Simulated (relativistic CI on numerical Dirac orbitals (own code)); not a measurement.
**What each ingredient does to the levels of Cf XXV**

Base calculation: Dirac-Coulomb-Breit CI, KLI orbitals optimised for each configuration, model QED, unscaled Slater integrals.

CI space (outside the closed core [Kr] 4d10 4f14): 5s2 5p6 5d6, 5s2 5p6 5d5 5f, 5s2 5p5 5d7, 5s2 5p4 5d8, 5s2 5p6 5d5 6s, 5s2 5p6 5d5 5g, 5s 5p6 5d7, 5s2 5p6 5d5 6p, 5s2 5p6 5d4 6s2, 5s2 5p6 5d4 5f 6s, 5p6 5d8, 5s2 5p6 5d5 6d, 5s2 5p6 5d5 7s, 5s 5p6 5d5 6s2, 5s 5p6 5d6 6s, 5p6 5d7 6s. Levels of other configurations are missing.

The lowest level and the first level of each name with at least 55 % of one term (blank where a level has no safe partner in the second run):

```csv
Level,Base (cm⁻¹),Shift (cm⁻¹)
5s2 5p6 5d6 3F_4,0,0
5s2 5p6 5d6 5D_3,108810,-1129
5s2 5p6 5d6 3G_5,132993,-1612
5s2 5p6 5d6 3H_6,135676,-2920
5s2 5p6 5d6 3P_1,170842,+4151
5s2 5p6 5d6 3F_3,177807,+3852
5s2 5p6 5d6 5D_2,231145,-667
5s2 5p6 5d6 5D_0,236673,+106
5s2 5p6 5d6 3H_5,257533,-2207
5s2 5p6 5d6 1I_6,267754,-3225
5s2 5p6 5d6 1D_2,345095,+7421
5s2 5p6 5d6 1S_0,377599,+10062
5s2 5p5 5d7 5G°_6,1052113,
5s2 5p5 5d7 3P°_0,1070698,
```

At this charge energies of transitions that change n are usually good to better than 1 %, and those within a shell (Δn = 0) to a few per cent. Terms inside the open d or f shell come out 10 to 20 % too wide with unscaled integrals.

Q: One thing was changed in a second run, which moved the levels as shown. Which?
A. Breit term removed
B. QED terms removed
C. only the first configuration

A: C. Only the first configuration. With fewer configurations the levels that remain lose their mixing partners.

LS names give the leading component of a level, which can be under half, so a name can repeat, a term be missing and a line seem to break the LS rules.

Of two timed runs behind this, the shorter took 0.08 s of wall time and the longer 1.7 s, on one thread (processor not recorded).
